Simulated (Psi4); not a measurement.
IIn (SMILES [In][I]), singlet, at a GFN2-xTB geometry (such geometries of metal compounds can be far from the true shape) (core potentials on I, In).

Here is a job for Psi4.
```
memory 2 GB

molecule mol {
0 1
In   -0.000000   -0.000000   -1.449296
I     0.000000    0.000000    1.339916
}

set {
  basis def2-tzvp
  reference rks
}

energy('bhhlyp')
print_variables()
```

### Question
What does this run give for the nuclear repulsion energy, number of basis functions, total energy, dipole moment?

### Answer

| Item | Result |
|---|---|
| nuclear repulsion energy | 99.6045 Eh |
| number of basis functions | 100 |
| total energy | -487.804999 Ha |
| dipole moment | 3.86 D |
